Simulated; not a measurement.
`O=C(O)[CH2][GaH2]` + `C#[C][GeH2][C]#C` → `C#[C][GeH2][GaH2]` + `C#CCC(=O)O`  (formal exchange of groups at a Ga–C bond)

Computed with an electronic-structure code on PBE0-D4/def2-TZVP structures; ΔE is electronic, products minus reactants. CCSD(T)/CBS is the MP2 limit (def2-TZVPP, def2-QZVPP) plus CCSD(T) − MP2 in def2-TZVPP, frozen cores. Functionals use def2-TZVPP. B3LYP here is the variant with VWN-RPA as its local correlation; programs differ in this. HSE06 is defined as in plane-wave codes. For Ga, Ge outer-core shells are correlated without core-valence functions, which leaves a few kJ/mol of doubt a bond. Scalar relativity is left out up to krypton. One conformer a species, not always the lowest. Close contacts that the SMILES don't draw, and that count in the energies: Ga···O 2.50 Å in `O=C(O)[CH2][GaH2]`.

```tsv
level	ΔE (kJ/mol)	difference from CCSD(T)/CBS
LDA (SPW92)	-3.4	-20.1
PBE-D4	-2.7	-19.4
revPBE-D4	-0.2	-16.9
BLYP-D4	1.3	-15.4
r2SCAN-D4	8.4	-8.3
B97M-V	10.9	-5.8
PBE0-D4	-1.5	-18.2
r2SCANh-D4	7.4	-9.3
r2SCAN0-D4	6.1	-10.6
HSE06-D4	-1.6	-18.3
BHLYP-D4	3.7	-13.0
ωB97X-V	9.8	-6.9
ωB97M-V	11.4	-5.3
B2PLYP	10.3	-6.4
PBE-QIDH	10.9	-5.8
PBE	-4.2	-20.9
BLYP	-2.7	-19.4
r2SCAN	8.2	-8.5
B3LYP	-1.3	-18.0
r2SCANh	7.2	-9.5
r2SCAN0	5.8	-10.9
HSE06	-2.7	-19.4
BHLYP	2.1	-14.6
CAM-B3LYP	4.2	-12.5
LC-ωPBE	6.4	-10.3
RPA@PBE/def2-TZVPP	22.6	5.9
HF/def2-SVP	2.1	-14.6
MP2/def2-SVP	15.6	-1.1
CCSD/def2-SVP	7.3	-9.4
CCSD(T)/def2-SVP	9.2	-7.5
HF/def2-TZVPP	6.1	-10.6
MP2/def2-TZVPP	26.2	9.5
SCS-MP2/def2-TZVPP	24.4	7.7
CCSD/def2-TZVPP	17.8	1.1
CCSD(T)/def2-TZVPP	20.8	4.1
HF/def2-QZVPP	5.6	-11.1
MP2/def2-QZVPP	23.6	6.9
SCS-MP2/def2-QZVPP	22.4	5.7
MP2/CBS(def2)	22.0	5.3
CCSD/CBS(def2)	13.7	-3.0
CCSD(T)/CBS	16.7	0
```

Largest T1 diagnostic among the species: 0.015.

Leaving LDA and LC-ωPBE aside and taking each functional with its dispersion term where it has one, the values spread over 14.1 kJ/mol, from PBE-D4 to ωB97M-V. At CCSD(T), def2-SVP lies −7.5 kJ/mol from the extrapolated value and def2-TZVPP +4.1 kJ/mol.

CCSD(T)/CBS has its own doubt, a few kJ/mol and more with outer-core shells, so smaller differences from it don't rank the levels.

Wall times of runs on species here (9 to 10 atoms): revPBE-D4/def2-TZVPP single point (4 runs), 1.6 to 2.4 s each; LC-wPBE/def2-TZVPP single point (3 runs), 2.2 to 3 s each; r2SCAN-D4/def2-TZVPP single point (4 runs), 3.7 to 6 s each; CCSD(T)/def2-SVP single point (4 runs), 5.5 to 10 s each; MP2/def2-QZVPP single point (4 runs), 18 to 29 s each; CCSD(T)/def2-TZVPP single point (4 runs), 2 to 4 min each. They ran on 4 threads of Arm Neoverse V1 or Arm Neoverse V2 (where recorded). Some hosts were shared with other jobs. The program was a development build.
